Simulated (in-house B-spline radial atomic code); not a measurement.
Inner levels of americium as electrons are removed. A shift is the extra binding of the orbital against the neutral atom ([Rn] 5f7 7s2). Computed with an all-electron radial atomic-structure program (B-spline basis): non-relativistic Hartree-Fock, average of the configuration, point nuclei.

This level leaves out relativity, spin-orbit splitting included, which matters for heavy ions.

```tsv
ion	configuration	shift of 1s (eV)	shift of 3p (eV)	shift of 3s (eV)	radius of 1s (bohr)	radius of 3p (bohr)	radius of 3s (bohr)	Σ<r²> (bohr²)
Am60+	[Ar] 3d10 4s2 4p5	3509.27	3300.32	3284.1	0.015913	0.15285	0.16136	1.2021
Am61+	[Ar] 3d10 4s2 4p4	3624.2	3393.69	3377.06	0.015913	0.15271	0.16121	1.091
Am62+	[Ar] 3d10 4s2 4p3	3740.11	3487.66	3470.6	0.015913	0.15257	0.16106	0.98143
Am63+	[Ar] 3d10 4s2 4p2	3856.99	3582.22	3564.73	0.015912	0.15243	0.1609	0.8735
Am64+	[Ar] 3d10 4s2 4p1	3974.85	3677.38	3659.44	0.015912	0.15228	0.16074	0.76713
Am65+	[Ar] 3d10 4s2	4093.69	3773.13	3754.73	0.015911	0.15214	0.16059	0.6623
Am66+	[Ar] 3d10 4s1	4207.9	3867.96	3846.43	0.015911	0.152	0.1606	0.55561
Am67+	[Ar] 3d10	4322.97	3963.33	3938.63	0.015911	0.15186	0.16049	0.45033
Am68+	[Ar] 3d9	4546.79	4120.32	4092.28	0.015911	0.15121	0.15988	0.42648
Am69+	[Ar] 3d8	4772.92	4278.5	4247	0.015911	0.15056	0.15927	0.40314
Am70+	[Ar] 3d7	5001.34	4437.85	4402.8	0.015911	0.14992	0.15866	0.38031
Am71+	[Ar] 3d6	5232.06	4598.39	4559.67	0.015911	0.14928	0.15806	0.35797
Am72+	[Ar] 3d5	5465.08	4760.1	4717.61	0.015911	0.14865	0.15746	0.33611
Am73+	[Ar] 3d4	5700.39	4922.99	4876.62	0.015911	0.14802	0.15686	0.31471
Am74+	[Ar] 3d3	5938	5087.06	5036.69	0.015911	0.14739	0.15627	0.29376
Am75+	[Ar] 3d2	6177.9	5252.3	5197.83	0.015911	0.14677	0.15568	0.27325
Am76+	[Ar] 3d1	6420.1	5418.71	5360.03	0.015911	0.14615	0.15509	0.25316
Am77+	[Ne] 3s2 3p6	6664.59	5586.29	5523.29	0.015911	0.14554	0.15451	0.2335
```

Run times: 19 timed runs behind this took 0.02 to 0.15 s of wall time each (median 0.05 s), on one thread (processor not recorded).
